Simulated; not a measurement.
Reactions of BClH₄OSSi (`[SiH3]OB(S)Cl`).

Computed with an electronic-structure code on PBE0-D4/def2-TZVP structures; ΔE is electronic, products minus reactants. CCSD(T)/CBS is the MP2 limit (def2-TZVPP, def2-QZVPP) plus CCSD(T) − MP2 in def2-TZVPP, frozen cores. This one scheme is used for every species. def2 core potentials past Kr. For In, Sn outer-core shells are correlated without core-valence functions, which leaves a few kJ/mol of doubt a bond. One conformer a species, not always the lowest.

```
                                                                                 reaction  CCSD/CBS(def2) (eV)  MP2/CBS(def2) (eV)
                  `[SiH3]OB(S)Cl` + `C=C[Si](O)(O)O` → `C=C[Si](O)(O)O[SiH3]` + `OB(S)Cl`                -0.20               -0.19
                                  `[SiH3]OB(S)Cl` + `CB(C)N` → `CB(C)N[SiH3]` + `OB(S)Cl`                 0.48                0.47
              `[SiH3]OB(S)Cl` + `O=C[SiH2]O[SiH3]` → `O=CB(S)Cl` + `[SiH3]O[SiH2]O[SiH3]`                -0.15               -0.17
                                `[SiH3]OB(S)Cl` + `FCC1CO1` → `FCB(Cl)O[SiH3]` + `SC1CO1`                 0.90                0.93
`[SiH3]OB(S)Cl` + `[OH][In]([OH])[O][SiH3]` → `[SiH3]OB(S)O[SiH3]` + `[OH][In]([OH])[Cl]`                -1.16               -1.06
               `[SiH3]OB(S)Cl` + `C[SiH2][AlH][OH]` → `C[SiH2][AlH][O][SiH3]` + `OB(S)Cl`                -0.25               -0.23
                            `[SiH3]OB(S)Cl` + `BC[SiH2]S` → `BC[SiH2]S[SiH3]` + `OB(S)Cl`                 0.27                0.17
                                           `[SiH3]OB(S)Cl` + `CC` → `CCB(S)O[SiH3]` + HCl                 0.83                0.88
                    `[SiH3]OB(S)Cl` + `C[SiH2][SnH3]` → `CB(S)O[SiH3]` + `Cl[SiH2][SnH3]`                -0.18               -0.14
```

(1) Give the CCSD(T)/CBS values in the same order. (Best estimate.)

Largest T1 diagnostic: 0.016, for `[OH][In]([OH])[O][SiH3]`.

Results:

(1) The program gave: -0.20, 0.46, -0.15, 0.90, -1.11, -0.24, 0.22, 0.83, -0.15 eV.

Wall times of runs on species here (2 to 15 atoms): PBE0-D4/def2-TZVPP single point (25 runs), 0.2 to 9.5 s each on 2 to 4 threads, plus one NVIDIA H100 GPU for 3 of the runs; PBE0-D4/def2-TZVP vibrational analysis (17 runs), 1.5 s to 4.8 min each on 2 to 4 threads. They ran on various AMD EPYC, Arm Neoverse and Intel Xeon processors (where recorded). Some hosts and some GPUs were shared, so the times are rough. The program was a development build.
